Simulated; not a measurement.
trans-[Cr(NH3)2(CN)4]- (C4H6CrN6⁻). The state is a quartet with charge -1. Geometry PBE-D4/def2-SVP, basis def2-TZVPD.

```tsv
run	HOMO (eV)	LUMO (eV)
A	-4.40	1.43
B	-2.24	0.04
C	-7.20	3.43
D	-2.82	0.43
```

LC-ωPBE has ω = 0.4 bohr⁻¹.

HOMO and LUMO are taken over both spins.

**Question.** The runs used LC-ωPBE, PBE, PBE0, r2SCAN. Estimate which is which.

**Answer.** A PBE0 (25 % exact exchange); B PBE (0 % exact exchange); C LC-ωPBE (range-separated); D r2SCAN (0 % exact exchange). Exact exchange lowers occupied and raises empty levels; among semilocal functionals meta-GGAs tend to open the gap a little, and such runs are hard to tell apart. The gap grows from 2.28 eV (PBE) to 10.63 eV (LC-ωPBE).

Timing: 4 timed runs behind this (inputs of 17 atoms) took 31 to 71 s of wall time each, on 4 threads of Intel Xeon Platinum 8259CL. The hosts were shared, and the program was a development build.
